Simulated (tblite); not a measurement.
Compound: C₇H₁₁NSi₂.
Atom-mapped SMILES: `[cH:1]1[cH:2][cH:3][c:4]([SiH:5]2[CH2:6][SiH2:7][CH2:8]2)[n:9][cH:10]1` (hydrogens: H11 on C1; H12 on C2; H13 on C3; H14 on Si5; H15, H16 on C6; H17, H18 on Si7; H19, H20 on C8; H21 on C10)

Computed with GFN2-xTB (tblite), gas phase: L-BFGS steps from a force-field or distance-geometry start until the largest atomic force falls under 0.01 eV/Å.

The end geometry, which sets the zero of energy:
```
atom  x, y, z in Å
C1     -3.4614    0.2015    0.1051
C2     -2.5287    0.9484   -0.5975
C3     -1.1880    0.6408   -0.4494
C4     -0.8139   -0.4020    0.3944
Si5     0.9924   -0.8840    0.6671
C6      2.0849    0.6490    1.0691
Si7     2.9091    0.6082   -0.6620
C8      1.9566   -1.0233   -0.9931
N9     -1.7170   -1.1141    1.0628
C10    -2.9958   -0.8192    0.9205
H11    -4.5183    0.4056    0.0236
H12    -2.8451    1.7542   -1.2459
H13    -0.4272    1.1974   -0.9767
H14     1.0618   -2.0219    1.5821
H15     2.7838    0.4765    1.8828
H16     1.5475    1.5616    1.3133
H17     4.3684    0.4892   -0.6614
H18     2.5110    1.7218   -1.5302
H19     1.3488   -1.0442   -1.8939
H20     2.6040   -1.8946   -1.0379
H21    -3.6817   -1.4340    1.4910
```

Question: These geometries come from the run, each turned onto the end geometry. Order them by energy, lowest first.
A.
```
atom  x, y, z in Å
C1     -3.4582    0.2136    0.1099
C2     -2.5192    1.0311   -0.4997
C3     -1.1793    0.7135   -0.3657
C4     -0.8114   -0.4026    0.3815
Si5     0.9919   -0.8833    0.6765
C6      2.0583    0.6834    1.0147
Si7     2.8893    0.5782   -0.7103
C8      1.9974   -1.1025   -0.9505
N9     -1.7207   -1.1835    0.9583
C10    -2.9993   -0.8856    0.8207
H11    -4.5145    0.4249    0.0390
H12    -2.8297    1.8987   -1.0663
H13    -0.4151    1.3218   -0.8274
H14     1.0458   -1.9753    1.6480
H15     2.7571    0.5603    1.8372
H16     1.5037    1.5960    1.2175
H17     4.3528    0.5325   -0.7068
H18     2.4398    1.6168   -1.6440
H19     1.4195   -1.2071   -1.8648
H20     2.6741   -1.9524   -0.9133
H21    -3.6909   -1.5616    1.3093
```
B.
```
atom  x, y, z in Å
C1     -3.5275    0.0311    0.1122
C2     -2.7096    1.1431   -0.0424
C3     -1.3459    0.9770    0.1274
C4     -0.8321   -0.2746    0.4527
Si5     1.0134   -0.5947    0.6681
C6      2.0345    1.0245    0.6083
Si7     3.2146    0.2038   -0.6628
C8      1.8813   -1.1423   -0.9480
N9     -1.6260   -1.3327    0.5847
C10    -2.9272   -1.1858    0.4155
H11    -4.6005    0.1062    0.0078
H12    -3.1211    2.1194   -0.2768
H13    -0.6637    1.8041    0.0157
H14     1.3498   -1.4711    1.7897
H15     2.4450    1.3975    1.5379
H16     1.4887    1.8578    0.1741
H17     4.3511   -0.3821    0.0423
H18     3.5750    0.9792   -1.8527
H19     1.2935   -0.9727   -1.8467
H20     2.2091   -2.1748   -0.9890
H21    -3.5113   -2.0962    0.5455
```
C.
```
atom  x, y, z in Å
C1     -3.4513    0.1196   -0.0399
C2     -2.5618    1.1562   -0.2736
C3     -1.2186    0.9488   -0.0109
C4     -0.8007   -0.2828    0.4845
Si5     1.0030   -0.7338    0.8209
C6      2.1680    0.7951    0.9032
Si7     2.8711    0.4365   -0.8451
C8      1.8972   -1.2160   -0.8115
N9     -1.6643   -1.2700    0.7105
C10    -2.9432   -1.0734    0.4537
H11    -4.5069    0.2314   -0.2358
H12    -2.9113    2.1058   -0.6562
H13    -0.4940    1.7299   -0.1853
H14     1.0676   -1.6790    1.9368
H15     2.9165    0.7037    1.6859
H16     1.7001    1.7659    1.0434
H17     4.3280    0.3131   -0.9305
H18     2.3996    1.3752   -1.8679
H19     1.2506   -1.4037   -1.6640
H20     2.5352   -2.0890   -0.7080
H21    -3.5936   -1.9166    0.6535
```
D.
```
atom  x, y, z in Å
C1     -3.5785    0.0031    0.1029
C2     -2.7901    1.1314   -0.0511
C3     -1.4218    1.0069    0.1095
C4     -0.8785   -0.2376    0.4104
Si5     0.9730   -0.5512    0.6300
C6      2.1215    0.9923    0.6366
Si7     3.2800    0.1936   -0.6700
C8      1.9324   -1.1473   -0.9264
N9     -1.6480   -1.3122    0.5710
C10    -2.9541   -1.1926    0.4275
H11    -4.6486    0.0505   -0.0189
H12    -3.2338    2.0885   -0.2878
H13    -0.7756    1.8655    0.0116
H14     1.1529   -1.4124    1.8021
H15     2.5748    1.2494    1.5895
H16     1.6511    1.9019    0.2678
H17     4.5287   -0.3340   -0.1129
H18     3.5758    1.0187   -1.8465
H19     1.3803   -1.0221   -1.8563
H20     2.2788   -2.1764   -0.9079
H21    -3.5293   -2.0991    0.5825
```
E.
```
atom  x, y, z in Å
C1     -3.4592    0.1824    0.0592
C2     -2.5211    1.0857   -0.4163
C3     -1.1801    0.7980   -0.2356
C4     -0.8140   -0.3744    0.4196
Si5     0.9931   -0.8296    0.7325
C6      2.0988    0.7306    0.9700
Si7     2.8707    0.5389   -0.7708
C8      1.9628   -1.1476   -0.8998
N9     -1.7224   -1.2405    0.8614
C10    -3.0017   -0.9696    0.6812
H11    -4.5172    0.3667   -0.0475
H12    -2.8323    1.9960   -0.9120
H13    -0.4101    1.4633   -0.5968
H14     1.0673   -1.8436    1.7859
H15     2.8244    0.5914    1.7675
H16     1.5918    1.6695    1.1775
H17     4.3314    0.4770   -0.8062
H18     2.4102    1.5354   -1.7435
H19     1.3603   -1.3061   -1.7908
H20     2.6372   -1.9968   -0.8284
H21    -3.6987   -1.7097    1.0567
```

Answer: A (0.004 eV), E (0.010 eV), C (0.020 eV), D (0.052 eV), B (0.120 eV).

In the order of the answer:

| step | E above end (eV) | largest force (eV/Å) | rms force component (eV/Å) | rms distance from end (Å) | rms bond change (Å) | bond most changed (Å) |
| --- | --- | --- | --- | --- | --- | --- |
| 159 | 0.004 | 0.02 | 0.005 | 0.127 | 0.000 | Si5–H14 +0.001 |
| 140 | 0.010 | 0.08 | 0.020 | 0.255 | 0.001 | C6–Si7 -0.004 |
| 113 | 0.020 | 0.02 | 0.005 | 0.477 | 0.001 | Si5–C8 -0.002 |
| 34 | 0.052 | 0.08 | 0.023 | 0.752 | 0.001 | Si5–H14 +0.004 |
| 9 | 0.120 | 0.23 | 0.072 | 0.772 | 0.004 | Si5–C8 -0.011 |

The cost below is that of the whole relaxation. Time: 1.6 s of wall time. Hardware: one thread, AMD EPYC 9R45 (x86_64), no GPU, shared host.
